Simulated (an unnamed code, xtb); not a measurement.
PBE against CCSD(T) for [CH3]+, multiplicity 1. Each level is taken at its own relaxed geometries (xtb for GFN-FF, GFN2-xTB; the unnamed code for the rest; where no basis is named, def2-TZVP; correlated levels with the program's default frozen cores; DFT functionals carry a dispersion term only where D3 is named).

The structure compared is the lowest at CCSD(T) among those that both levels reach and that pass the checks made (modes over 15 cm⁻¹, clear bonding, no singlet with degenerate open orbitals and, where defined, T1 under 0.022 for singlets or 0.03 for open shells and <S²> within 0.1 of the pure value). Its geometry at PBE:

```xyz
4

C      0.0000     0.0000     0.0000
H      1.1012     0.0000     0.0000
H     -0.5506     0.9537     0.0000
H     -0.5506    -0.9537     0.0000
```
Charge +1, spin multiplicity 1.

```json
[
 {"quantity": "mean C–H bond (Å)", "GFN-FF": "1.086", "GFN2-xTB": "1.103", "BLYP/6-31G*": "1.103", "HF": "1.080", "PBE": "1.101", "r2SCAN0": "1.088", "MP2": "1.089", "CCSD(T)": "[?]"},
 {"quantity": "highest mode (cm⁻¹)", "GFN-FF": "-", "GFN2-xTB": "2880", "BLYP/6-31G*": "3178", "HF": "3383", "PBE": "3144", "r2SCAN0": "3279", "MP2": "3289", "CCSD(T)": "[?]"},
 {"quantity": "harmonic zero-point energy (kcal/mol)", "GFN-FF": "-", "GFN2-xTB": "17.02", "BLYP/6-31G*": "19.33", "HF": "20.73", "PBE": "19.08", "r2SCAN0": "19.93", "MP2": "20.00", "CCSD(T)": "[?]"}
]
```

Problem. Estimate the withheld CCSD(T) values from the levels shown.

Solution. 
- mean C–H bond (Å), CCSD(T): 1.093
- highest mode (cm⁻¹), CCSD(T): 3236
- harmonic zero-point energy (kcal/mol), CCSD(T): 19.69

PBE − CCSD(T): mean C–H bond (Å) +0.009; highest mode (cm⁻¹) -92; harmonic zero-point energy (kcal/mol) -0.61.

A dash: that level gave no like point that passes the checks, or, for GFN-FF, its modes and saddle points are not compared.

The ab initio and DFT runs are restricted. Only some starts were tried; other isomers or loose complexes may lie lower. Modes are matched by rank, not by symmetry. 

CCSD(T) is a level with limits of its own, so these are differences from it and not errors. Differences are taken before rounding.
GFN-FF builds its bonding topology from the geometry at which each relaxation starts. From the trigonal pyramidal start used here it stays slightly pyramidal, and its bond length is for that shape; the other levels all relax to the planar ion.
Bonds are judged by distance (1.2 times the sum of covalent radii, 1.32 for bridging hydrogen, 1.5 where pieces are held stiffly; atoms across a flat four-ring of two O, N, S or halogen bridges, and doubly bridged s-block atoms, are not joined).
